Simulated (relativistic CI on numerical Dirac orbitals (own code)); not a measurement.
At5+: q coefficients and field-shift factors

Method of calculation: Dirac-Coulomb-Breit CI, KLI orbitals optimised for each configuration, valence Slater integrals scaled by 0.85, P86 correlation energy added to each configuration, derivatives by finite differences, QED left out (own radial code, finite nucleus).

Configurations in the expansion (outside the closed core [Xe] 4f14 5d10): 6s2, 6s 6p, 6p2, 6s 6d, 6s 6f, 6d2, 5f2, 6s 5f. Levels of other configurations are missing.

With x = (α/α₀)² − 1 an excitation energy changes as ω = ω₀ + qx; K = 2q/ω₀ is the relative enhancement. Terms are leading LS components, so labels can repeat. The field-shift factor is F = δν/δ⟨r²⟩ for the transition from the lowest level.

Lowest level 6s2 1S_0.

```tsv
Level	ω₀ (cm⁻¹)	q (cm⁻¹)	K	F (GHz/fm²)
6s 6p 3P°_0	87681	23330	0.532	-208
6s 6p 3P°_1	95654	29780	0.623	-211
6s 6p 3P°_2	128408	79840	1.24	-228
6s 6p 1P°_1	156880	71810	0.915	-213
6p2 3P_0	213681	55930	0.523	-422
6p2 1D_2	243747	103500	0.85	-406
6p2 3P_1	244331	105700	0.865	-440
6s 6d 3D_1	272712	82740	0.607	-220
6s 6d 3D_2	273123	97720	0.716	-272
6s 6d 3D_2	276818	115400	0.834	-317
6s 6d 3D_3	277660	87720	0.632	-219
6s 5f 3F°_2	284333	93180	0.655	-221
6s 5f 3F°_3	284398	93040	0.654	-221
6s 5f 3F°_4	284487	92850	0.653	-220
6s 5f 1F°_3	293587	93240	0.635	-222
6s 6d 1D_2	301568	116000	0.769	-332
6p2 1S_0	301911	156600	1.04	-450
6s 6f 3F°_2	404356	84310	0.417	-209
6s 6f 3F°_3	404507	84400	0.417	-209
6s 6f 3F°_4	404773	84540	0.418	-209
6s 6f 1F°_3	406082	85250	0.42	-211
6d2 3F_2	553376	172500	0.623	-456
6d2 3F_3	557204	177600	0.637	-456
```

At this charge configurations can still be misplaced by up to about 7 % of their energy. Levels and lines within the n = 5 or 6 shells can be off by up to 10 % or somewhat more, and those that change n by about 2 %, since core polarisation is missing. Levels that differ in their count of f electrons can be misplaced by several ten thousand cm⁻¹, since the correlation energy of f electrons is missing or only estimated; rates across such gaps can be off by orders of magnitude.
